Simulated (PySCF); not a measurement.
# Rn(3+) (radon, charge +3) across methods

[Xe] 4f14 5d10 6s2 6p3, high-spin 4S determinant. Calculation: PySCF 2.14, in aug-cc-pwCVTZ-DK3; scalar relativity by spin-free X2C-1e.

| method | E (hartree) | mean ε 6s α (eV) | mean ε 6s β (eV) | mean ε 6p α (eV) | Σ⟨r²⟩ (bohr²) | ⟨S²⟩ |
| --- | --- | --- | --- | --- | --- | --- |
| UHF | -23551.08013 | -60.370 | -52.483 | -40.717 | 48.71 | 3.753 |
| PBE0 | -23557.40 | -54.162 | -50.550 | -37.198 | 48.40 | 3.751 |
| PBE | -23557.79 | -51.701 | -49.407 | -35.722 | 48.42 | 3.751 |
| LDA | -23543.73 | -51.923 | -49.993 | -35.850 | 48.39 | 3.751 |

**Question.** Estimate the same row for r2SCAN.

**Answer.** E (hartree) = -23557.58; mean ε 6s α (eV) = -52.647; mean ε 6s β (eV) = -49.318; mean ε 6p α (eV) = -36.267; Σ⟨r²⟩ (bohr²) = 48.39; ⟨S²⟩ = 3.752.

Spin-orbit coupling, which splits the p, d and f shells strongly at this Z, is absent. Spin-orbit coupling is strong in this species (close to jj coupling), so the high-spin LS determinant is a model state, not a physical level.
